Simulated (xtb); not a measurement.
The xtb input:
```
$ xtb mol.xyz --gfn 1 --uhf 1 --hess --json

# file mol.xyz
4

Te    -0.02303119    -0.20998681     0.25384591
F     -1.85637227    -0.22488197    -0.59006750
F      0.03390534     1.30408449    -0.92930113
F      1.95553606     0.13405462     0.05270334
```

The geometry isn't relaxed with GFN1-xTB (the gradient norm is 0.031 Eh/bohr), so the frequencies belong to a non-stationary point, not to the minimum. What does this run give for the total energy, harmonic frequencies (imaginary ones negative)?


| Quantity | Value |
|---|---|
| total energy | -19.1521 Eh |
| harmonic frequencies (imaginary ones negative) | 133, 209, 290, 471, 475, 542 cm⁻¹ |
